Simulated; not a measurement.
Species: No V. Configuration: [Rn] 5f12. Calculated with a radial shooting solver on a logarithmic mesh with Libxc functionals: scalar-relativistic Kohn-Sham, PBE, spin-unpolarised, spherical densities, finite nucleus; Fermi nuclear charge, rms radius 5.9 fm (estimated from 0.836 A^(1/3) + 0.57 fm).

Unscreened Slater integrals over Kohn-Sham orbitals (eV).

integral,value
"F0(5f,5f)",25.376
"F2(5f,5f)",12.693
"F4(5f,5f)",8.3333
"F6(5f,5f)",6.1373
"F0(5f,6p)",19.231
"F2(5f,6p)",8.2084
"G2(5f,6p)",4.8878
"G4(5f,6p)",3.6936
"F0(5f,6s)",22.388
"G3(5f,6s)",6.6335
"F0(5f,5d)",28.884
"F2(5f,5d)",14.109
"F4(5f,5d)",9.2330
"G1(5f,5d)",17.131
"G3(5f,5d)",10.648
"G5(5f,5d)",7.6257
"F0(6p,6p)",16.741
"F2(6p,6p)",9.2055
"F0(6p,6s)",18.329
"G1(6p,6s)",11.179
"F0(6p,5d)",20.416
"F2(6p,5d)",6.7408
"G1(6p,5d)",1.8738
"G3(6p,5d)",1.8149
"F0(6s,6s)",20.753
"F0(6s,5d)",24.393
"G2(6s,5d)",4.2111
"F0(5d,5d)",34.283
"F2(5d,5d)",18.113
"F4(5d,5d)",12.376

Derived for the open shells (J is the average intra-shell exchange parameter used in DFT+U). 5f: F4/F2 = 0.657, F6/F2 = 0.484, J = (286 F2 + 195 F4 + 250 F6)/6435 = 1.055 eV.

The calculation behind this needed 0.13 s (wall time) on one thread (processor not recorded).
